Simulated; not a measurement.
The lutetium ion Lu+, 70 electrons, occupied as [Kr] 4d10 4f14 5s1.75 5p6 6s2 6p0.25 (fractional occupations, a model configuration). Method: Dirac Kohn-Sham, LDA (Slater exchange, Perdew-Wang correlation), spin-unpolarised, spherical densities, finite nucleus; open shells are shared between the two j in proportion to 2j + 1; Fermi nuclear charge, rms radius 5.37 fm; computed with a radial shooting solver on a logarithmic mesh with Libxc functionals.

Unscreened Slater integrals over Kohn-Sham orbitals (cm^-1). Large and small components are both included.

| integral | value |
|---|---|
| F0(6p3/2,6p3/2) | 47496 |
| F2(6p3/2,6p3/2) | 25889 |
| F0(6p3/2,6p1/2) | 49012 |
| G2(6p3/2,6p1/2) | 26329 |
| F0(6p3/2,6s1/2) | 52970 |
| G1(6p3/2,6s1/2) | 31131 |
| F0(6p3/2,4f7/2) | 62862 |
| F2(6p3/2,4f7/2) | 6802.1 |
| G2(6p3/2,4f7/2) | 1812.5 |
| G4(6p3/2,4f7/2) | 1620.0 |
| F0(6p1/2,6p1/2) | 50753 |
| F0(6p1/2,6s1/2) | 55385 |
| G1(6p1/2,6s1/2) | 35712 |
| F0(6p1/2,4f7/2) | 66935 |
| G4(6p1/2,4f7/2) | 1828.8 |
| F0(6s1/2,6s1/2) | 62186 |
| F0(6s1/2,4f7/2) | 81187 |
| G3(6s1/2,4f7/2) | 2912.4 |
| F0(4f7/2,4f7/2) | 284180 |
| F2(4f7/2,4f7/2) | 132960 |
| F4(4f7/2,4f7/2) | 83018 |
| F6(4f7/2,4f7/2) | 59613 |

The run behind this needed 0.2 s of wall time on one thread (processor not recorded).
